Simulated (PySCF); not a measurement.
The same groups moved round the core (azulene hydroxy+boryl). All species are isolated molecules in the gas phase. One relaxed conformer stands for each flexible species; it need not be the lowest. Strings in code marks are SMILES.

The HOMO from two functionals at the same geometries (PBE0-D3(BJ)/def2-SVP), both in PySCF: PBE-D3(BJ)/def2-TZVP and ωB97X-D3(BJ)/def2-TZVP. 

```
species                    PBE-D3(BJ)/def2-TZVP (eV)
-------------------------  -------------------------
`Bc1c(O)cc2cccccc1-2`                          -5.47
`c1c2-c(cc1)cc(B)cc(c2)O`                      -5.04
`Bc1cc(O)ccc2cccc1-2`                          -5.02
`Bc1cc2ccc(O)ccc-2c1`                          -5.10
`Bc1ccc2cc(O)cc-2cc1`                          -5.23
`Bc1ccc2cc(O)cccc1-2`                          -5.18
```

Task: What does ωB97X-D3(BJ)/def2-TZVP give for each?

Result: 
- `Bc1c(O)cc2cccccc1-2`: -8.17
- `c1c2-c(cc1)cc(B)cc(c2)O`: -7.58
- `Bc1cc(O)ccc2cccc1-2`: -7.72
- `Bc1cc2ccc(O)ccc-2c1`: -7.81
- `Bc1ccc2cc(O)cc-2cc1`: -7.97
- `Bc1ccc2cc(O)cccc1-2`: -7.78
Over these rows, drawn at random from the members with no instability flagged (it was tested for open shells, ions and some series alone), PBE minus ωB97X-D3(BJ): mean +2.66 eV, from +2.54 eV to +2.74 eV.
